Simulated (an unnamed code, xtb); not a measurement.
One start relaxed at several levels (xtb for GFN2-xTB, else the unnamed code in def2-TZVP; correlated levels with the program's default frozen cores; the unnamed code runs restricted): [Ga(Me)(NH2)]+ (intended: SMILES [CH3][Ga+][NH2]), every atom displaced at random, sigma 0.20 A.

```xyz
8

Ga     0.5959     0.4137     0.2262
C     -1.4499    -0.8079    -0.2088
H     -1.9024    -0.6934     0.9237
H     -1.5793    -1.6921    -0.7674
H     -2.3534     0.1298    -0.5513
N      1.6728     0.9598    -0.1568
H      2.7338     0.7155    -0.2774
H      2.2824     0.9746     0.8117
```
Charge +1, spin multiplicity 1.

MP2 started from a stationary point reached with PBE0/def2-TZVP. Bonds are judged by distance (1.2 times the sum of covalent radii, 1.32 for bridging hydrogen, 1.5 where pieces are held stiffly; atoms across a flat four-ring of two O, N, S or halogen bridges, and doubly bridged s-block atoms, are not joined).

| level | first stationary point | lowering from it (kcal/mol) | final structure | point group | C–Ga bonds (Å) | Ga–N bonds (Å) | C–H bonds (Å) | lowest mode (cm⁻¹) | rough cost (core-s, shared machine) |
|---|---|---|---|---|---|---|---|---|---|
| GFN2-xTB | minimum | 0.0 | same bonds | C1 | 2.050 | 1.832 | 1.094 to 1.095 | 23 | - |
| PBE | very flat minimum (lowest mode 5i cm⁻¹; its symmetry is not resolved) | 0.0 | same bonds | C1 | 1.913 | 1.763 | 1.098 to 1.099 | 5i | 200 |
| PBE0 | very flat minimum (lowest mode 5i cm⁻¹; its symmetry is not resolved) | 0.0 | same bonds | C1 | 1.901 | 1.748 | 1.091 to 1.092 | 5i | 200 |
| MP2 | minimum | 0.0 | same bonds | C1 | 1.899 | 1.747 | 1.090 to 1.091 | 29 | 500 (from a pre-relaxed start) |
